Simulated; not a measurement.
Abridged output of a molecular run:

```
Functional definition: HF
1560 factors; integrals over basis functions are off by at most 1.1e-3 eV
mean field evaluation 1: about -65316.3801 eV, gradient 3.1e1 eV
mean field evaluation 2: about -65316.6312 eV, gradient 3.2e1 eV
mean field evaluation 4: about -65319.0607 eV, gradient 3.8e0 eV
mean field evaluation 8: about -65319.1418 eV, gradient 5.4e-1 eV
mean field evaluation 16: about -65319.1445 eV, gradient 2.6e-6 eV
mean field -65319.14447156 eV, -2400.4342844236 hartree, gradient 2.6e-6 eV, S^2 0.000000; 0 other end points of the search recorded, 0 dependent functions left out
16 core orbitals not correlated: weight in the atoms' cores, before any rotation towards them, 1.000 or more for the frozen orbitals, at most 0.000 for the correlated occupied ones
reference -65319.14447156 eV, -2400.4342844236 hartree; 24, 24 occupied and 179, 179 virtual orbitals, 1560 factors
second order -33.68077246 eV of doubles, -0.00000000 eV of singles
cycle   1  -32.37892737 eV  change     1.3e0 eV  update   1.5e-1
cycle   2  -33.34892568 eV  change   -9.7e-1 eV  update   4.8e-2
cycle   3  -33.52315832 eV  change   -1.7e-1 eV  update   2.5e-2
cycle   4  -33.49321457 eV  change    3.0e-2 eV  update   7.2e-3
cycle   5  -33.48535583 eV  change    7.9e-3 eV  update   3.9e-3
cycle   6  -33.48854029 eV  change   -3.2e-3 eV  update   1.5e-3
cycle   7  -33.48838778 eV  change    1.5e-4 eV  update   7.6e-4
cycle   8  -33.48787724 eV  change    5.1e-4 eV  update   3.4e-4
cycle   9  -33.48803771 eV  change   -1.6e-4 eV  update   1.7e-4
cycle  10  -33.48818510 eV  change   -1.5e-4 eV  update   6.8e-5
cycle  11  -33.48807428 eV  change    1.1e-4 eV  update   3.0e-5
cycle  12  -33.48811126 eV  change   -3.7e-5 eV  update   1.4e-5
perturbative correction -1.30872763 eV, -0.0480948533 hartree
Total energy: -65353.94131045 eV, -2401.7130446666 hartree
```

Its atoms:

Cartesian coordinates in Å:
```
F -0.251 -0.534 1.880
C 0.452 -0.088 0.818
F 1.756 -0.029 1.197
Ga 0.080 -0.500 -1.080
Sb -0.231 1.866 -0.113
H -0.218 -1.509 -2.220
H -1.588 0.793 -0.481
```

**Question.** Which basis set was used?
A. def2-TZVPP
B. cc-pV(Q+d)Z
C. cc-pV(D+d)Z
D. def2-QZVPP

**Answer.** A. It gives 219 functions.

**Question.** Write the keys of the input that set method, charge and spin (a neutral closed shell needs none for the last two).

**Answer.** 
```yaml
correlation: {method: ccsd_t}
```

Wall time of a run on this molecule (7 atoms): CCSD(T)/def2-TZVPP single point, 4.1 min. It ran on 4 threads (processor not recorded). The program was a development build.
